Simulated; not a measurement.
```yaml
crystal:
  periodic: [false, false, false]
  atoms:
    - {symbol: B, position_ang: [-0.462168, -0.149717, 1.163940]}
    - {symbol: C, position_ang: [0.748965, -0.611587, 0.221055]}
    - {symbol: Ge, position_ang: [-0.179622, 0.549356, -1.040640]}
    - {symbol: O, position_ang: [-1.257654, 0.694138, 0.454118]}
    - {symbol: H, position_ang: [-0.702662, -0.444491, 2.301600]}
    - {symbol: H, position_ang: [0.783666, -1.671962, -0.032835]}
    - {symbol: H, position_ang: [1.746050, -0.292610, 0.527878]}
    - {symbol: H, position_ang: [-0.983369, -0.047378, -2.207569]}
    - {symbol: H, position_ang: [0.395296, 1.928050, -1.404646]}
basis:
  gaussian: {orbitals: pcseg-2, point_charges: [{charge: 2.00, position_ang: [6.404, -0.874, -0.402]}]}
hamiltonian: {xc: {name: B3LYP-D3}}
output: {forces: true}
```

```sh
$ dft run in.yaml --threads 2 --pin off --events-out ev --progress --plain --max-ram 4352MiB
```

Output, abridged:

```
Error: YAML parse error: error: line 15 column 19: hamiltonian.xc: no functional is named "B3LYP-D3"; the names, which are not case-sensitive, are SVWN5, SPW92, PBE, PBE0, PBEsol, revPBE, revPBE0, RPBE, rPW86-PBE, HSE06, wPBEh, LC-wPBE, HISS, HF, BLYP, B3LYP, B3LYP5, BHLYP, CAM-B3LYP, r2SCAN, r2SCANh, r2SCAN0, r2SCAN50, B97, wB97, wB97X, wB97X-V, B97M-V, wB97M-V, B2PLYP, B2GP-PLYP, PBE0-DH, PBE-QIDH
13 | basis:
14 |   gaussian: {orbitals: pcseg-2, point_charges: [{charge: 2.00, position_ang: [6.404…
15 | hamiltonian: {xc: {name: B3LYP-D3}}
16 | output: {forces: true}
```

Q: What is wrong with this run?

A: The method's name isn't one that the program takes here. The input was rejected before any iteration.

HSE06 is defined as in plane-wave codes.
